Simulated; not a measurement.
The numbers below are computed, except where a source is named.
All-electron atom: Bk- in [Rn] 5f10 7s2. Code: a radial shooting solver on a logarithmic mesh with Libxc functionals. Model: scalar-relativistic Kohn-Sham, PBE, spin-polarised, spherical densities, finite nucleus; open shells are filled with parallel spins first (spin-orbit coupling, left out, can overturn this in heavy ions); Fermi nuclear charge, rms radius 5.82 fm (estimated from 0.836 A^(1/3) + 0.57 fm); hard spherical wall at 3 bohr.

Radial electron density D(r) = 4 pi r^2 rho(r):

| r (bohr) | D(r) (e/bohr) | spin D(r) |
|---|---|---|
| 0.00068 | 17.99 | -0.0000388 |
| 0.0008998 | 25.69 | -0.0000549 |
| 0.001181 | 35.79 | -0.0000754 |
| 0.001563 | 49.38 | -0.000102 |
| 0.002051 | 65.89 | -0.000133 |
| 0.002692 | 85.23 | -0.000167 |
| 0.003562 | 106.6 | -0.000201 |
| 0.004676 | 125.7 | -0.000228 |
| 0.006137 | 139.0 | -0.000248 |
| 0.00812 | 142.5 | -0.000279 |
| 0.01066 | 135.7 | -0.000368 |
| 0.0141 | 125.8 | -0.000620 |
| 0.01851 | 127.6 | -0.00113 |
| 0.0243 | 150.6 | -0.00188 |
| 0.03215 | 183.8 | -0.00263 |
| 0.0422 | 192.3 | -0.00248 |
| 0.05539 | 167.6 | 0.00218 |
| 0.07329 | 154.6 | 0.0295 |
| 0.09619 | 180.7 | 0.130 |
| 0.1273 | 178.4 | 0.386 |
| 0.1671 | 129.3 | 0.748 |
| 0.2193 | 125.5 | 0.912 |
| 0.2901 | 135.8 | 0.509 |
| 0.3808 | 85.76 | -0.00654 |
| 0.5039 | 49.55 | 0.598 |
| 0.6614 | 45.09 | 2.41 |
| 0.8682 | 32.68 | 3.66 |
| 1.149 | 20.45 | 3.27 |
| 1.508 | 13.08 | 2.05 |
| 1.979 | 8.218 | 0.907 |
| 2.619 | 1.935 | 0.122 |

D(r) has 4 maxima, at r = 0.00768, 0.0393, 0.110, 0.268 bohr, and minima at 0.0159, 0.0693, 0.193 bohr, inside which lie 1.83, 10.79, 30.22 electrons.

The run behind this took 0.36 s of wall time on one thread (processor not recorded).
